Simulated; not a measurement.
Reactions of `S=CB(S)Cl`.

Isolated molecules relaxed with PBE0-D4/def2-TZVP; ΔE leaves out vibrations. CBS: MP2 limit from def2 TZ/QZ plus the TZ coupled-cluster correction, frozen cores. This one scheme is used for every species. DFT in def2-TZVPP. For Se outer-core shells are correlated without core-valence functions, which leaves a few kJ/mol of doubt a bond. Scalar relativity is left out up to krypton. Each species was taken in one conformer, which may not be the lowest. Close contacts that the SMILES don't draw, and that count in the energies: S···B 2.17 Å in `BC=S`.

```csv
reaction,MP2/CBS(def2) (kJ/mol),ωB97M-V (kJ/mol)
`S=CB(S)Cl` + `BS` → `S=CBS` + `SBCl`,-8,-8
`S=CB(S)Cl` + CH₃OH → `COB(S)Cl` + `C=S`,-114,-123
`S=CB(S)Cl` + `FCN[SiH3]` → `FC(C=S)N[SiH3]` + `SBCl`,32,26
`S=CB(S)Cl` + `BOC(C)C` → `CC(C)OB(S)Cl` + `BC=S`,2,-1
`S=CB(S)Cl` + H₂S → `SB(S)Cl` + `C=S`,-55,-55
`S=CB(S)Cl` + `CC[SiH2][SeH]` → `CCB(S)Cl` + `S=C[SiH2][SeH]`,4,3
`S=CB(S)Cl` + `C#CC` → `CC#CB(S)Cl` + `C=S`,-41,-42
`S=CB(S)Cl` + H₂ → `SBCl` + `C=S`,-1,-14
```

Give the CCSD(T)/CBS values in the same order. (Estimate.)

The program gave: -9, -117, 30, 4, -54, 2, -40, -11 kJ/mol.

Largest T1 diagnostic: 0.021, for `BC=S`.

Wall-clock times of runs on species here: PBE0-D4/def2-TZVP vibrational analysis (13 runs), 0.15 s to 2.8 min each. They ran on 2 to 4 threads of various AMD EPYC, Arm Neoverse and Intel Xeon processors (where recorded). Some shared hosts; development build.
